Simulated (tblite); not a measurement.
C₅H₁₀NOS (doublet state).
Atom-mapped SMILES: `[CH2:1]=[C:2]([CH:3][NH2:4])[S@@:5](=[O:6])[CH2:7][CH3:8]` (hydrogens: H9, H10 on C1; H11 on C3; H12, H13 on N4; H14, H15 on C7; H16, H17, H18 on C8)
Bond orders are those of one Lewis drawing.

Computed with GFN2-xTB (tblite), gas phase: L-BFGS steps from a force-field or distance-geometry start until the largest atomic force falls under 0.01 eV/Å.

The end geometry, which sets the zero of energy:
```
atom  x, y, z in Å
C1     -0.1980    0.7395   -1.8462
C2      0.5461    0.1527   -0.8579
C3      1.7479    0.6276   -0.3595
N4      2.4188    0.0577    0.6846
S5     -0.1570   -1.4068   -0.2193
O6      0.9575   -2.1980    0.3488
C7     -0.9720   -0.6374    1.2630
C8     -2.1726    0.1809    0.8439
H9     -1.0892    0.2679   -2.2138
H10     0.0947    1.6745   -2.2881
H11     2.1625    1.5400   -0.7689
H12     2.1610   -0.9127    0.8623
H13     3.3970    0.2783    0.7751
H14    -1.2573   -1.4779    1.8949
H15    -0.2231   -0.0395    1.7785
H16    -2.8785   -0.4366    0.2925
H17    -1.8659    1.0094    0.2082
H18    -2.6805    0.5867    1.7164
```

**Question.** These geometries come from the run, each turned onto the end geometry. Order them by energy, lowest first.
A.
```
atom  x, y, z in Å
C1     -0.1139    0.5457   -2.1617
C2      0.4848    0.0978   -1.0177
C3      1.5758    0.6795   -0.3916
N4      2.2597    0.0886    0.6270
S5     -0.2298   -1.4429   -0.3241
O6      0.8991   -2.2663    0.1637
C7     -0.8862   -0.7138    1.2539
C8     -1.9668    0.3260    1.0861
H9     -0.9996    0.0631   -2.5249
H10     0.3028    1.3628   -2.7210
H11     1.9282    1.6403   -0.7509
H12     1.9763   -0.8523    0.8805
H13     2.7830    0.6350    1.2910
H14    -1.2544   -1.5951    1.7703
H15    -0.0271   -0.3286    1.7933
H16    -2.5524    0.1488    0.1926
H17    -1.5478    1.3219    1.0115
H18    -2.6403    0.2959    1.9364
```
B.
```
atom  x, y, z in Å
C1     -0.0800    0.5465   -2.2199
C2      0.5393    0.0665   -1.0973
C3      1.6407    0.6227   -0.4701
N4      2.2603    0.0862    0.6168
S5     -0.2097   -1.4077   -0.2954
O6      0.9102   -2.2642    0.1545
C7     -0.8709   -0.7048    1.2837
C8     -1.9774    0.3210    1.1297
H9     -1.0201    0.1268   -2.5334
H10     0.3093    1.3877   -2.7784
H11     2.0743    1.5607   -0.7903
H12     2.0587   -0.8821    0.8249
H13     2.4612    0.7351    1.3747
H14    -1.2529   -1.5989    1.7698
H15    -0.0500   -0.3301    1.8780
H16    -2.5223    0.1551    0.2066
H17    -1.5773    1.3325    1.1169
H18    -2.7021    0.2533    1.9438
```
C.
```
atom  x, y, z in Å
C1     -0.2299    0.6619   -1.8883
C2      0.5190    0.1271   -0.8750
C3      1.6803    0.6650   -0.3473
N4      2.3495    0.1137    0.7065
S5     -0.1313   -1.4565   -0.2407
O6      1.0015   -2.2090    0.3450
C7     -0.9827   -0.7254    1.2422
C8     -2.0591    0.2679    0.8653
H9     -1.0804    0.1336   -2.2746
H10     0.0255    1.6016   -2.3420
H11     2.0508    1.6068   -0.7308
H12     2.1441   -0.8739    0.8555
H13     3.3032    0.4008    0.8508
H14    -1.3989   -1.5839    1.7688
H15    -0.2084   -0.2775    1.8616
H16    -2.8276   -0.2140    0.2667
H17    -1.6394    1.0907    0.2913
H18    -2.5247    0.6773    1.7598
```
D.
```
atom  x, y, z in Å
C1     -0.1501    0.5498   -2.1120
C2      0.4509    0.1299   -0.9570
C3      1.5370    0.7105   -0.3094
N4      2.1858    0.1227    0.7381
S5     -0.2517   -1.4318   -0.2960
O6      0.8956   -2.2605    0.1308
C7     -0.9177   -0.7310    1.2979
C8     -1.9621    0.3221    1.0283
H9     -0.9215   -0.0415   -2.5760
H10     0.1682    1.4443   -2.6160
H11     1.9097    1.6774   -0.6217
H12     2.0732   -0.8900    0.8006
H13     3.0640    0.5449    1.0459
H14    -1.3225   -1.5823    1.8407
H15    -0.0755   -0.3402    1.8581
H16    -2.5711    0.0397    0.1789
H17    -1.5002    1.2757    0.8063
H18    -2.6206    0.4668    1.8769
```
E.
```
atom  x, y, z in Å
C1     -0.2123    0.6109   -2.0086
C2      0.4587    0.1259   -0.9193
C3      1.5783    0.6926   -0.3311
N4      2.2040    0.1623    0.7639
S5     -0.1729   -1.4596   -0.2604
O6      0.9989   -2.2141    0.2398
C7     -0.9359   -0.7577    1.2802
C8     -1.9593    0.3007    0.9362
H9     -1.0264    0.0656   -2.4435
H10     0.0924    1.5217   -2.4900
H11     1.9543    1.6393   -0.6956
H12     2.0086   -0.8299    0.8939
H13     3.1630    0.4229    0.9110
H14    -1.3913   -1.6061    1.7925
H15    -0.1263   -0.3664    1.8944
H16    -2.6658   -0.0726    0.1967
H17    -1.4678    1.1798    0.5265
H18    -2.5089    0.5912    1.8279
```

**Answer.** C (0.012 eV), E (0.033 eV), D (0.105 eV), A (0.209 eV), B (0.360 eV).

In the order of the answer:

```
step  E above end (eV)  largest force (eV/Å)  rms force component (eV/Å)  rms distance from end (Å)  rms bond change (Å)  bond most changed (Å)
  90             0.012                  0.05                       0.019                      0.150                0.001           S5–C7 +0.001
  57             0.033                  0.14                       0.036                      0.268                0.001           C2–S5 +0.003
  36             0.105                  0.74                       0.146                      0.357                0.006          N4–H13 +0.015
  27             0.209                  0.21                       0.082                      0.433                0.004           C2–S5 +0.009
  17             0.360                  0.71                       0.190                      0.488                0.006           C2–S5 +0.012
```

The cost below is that of the whole relaxation. The run took 0.91 s wall on one thread, Arm Neoverse V1 (aarch64), no GPU, shared host.
